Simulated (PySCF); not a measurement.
The same groups moved round the core (benzothiophene chloro+silyl). Gas-phase values, no solvent. Strings in code marks are SMILES.

The four lowest singlet excitations (Tamm–Dancoff). All values below come from PBE-D3(BJ)/def2-TZVP // PBE0-D3(BJ)/def2-SVP in PySCF 2.14.0. Excitations are Tamm–Dancoff values on a coarser integration grid. The basis has no diffuse functions, so Rydberg states are missing or too high.

| state | energy (eV) | wavelength (nm) | oscillator strength |
|---|---|---|---|
| S1 | 4.05 | 306 | 0.037 |
| S2 | 4.23 | 293 | 0.004 |
| S3 | 4.68 | 265 | 0.000 |
| S4 | 5.01 | 247 | 0.000 |

### Question
Identify which member gives these states.
(A) `[SiH3]c1cc2sccc2cc1Cl`
(B) `[SiH3]c1cc2ccc(Cl)cc2s1`
(C) `[SiH3]c1cc(Cl)cc2ccsc12`

### Answer
C, `[SiH3]c1cc(Cl)cc2ccsc12`
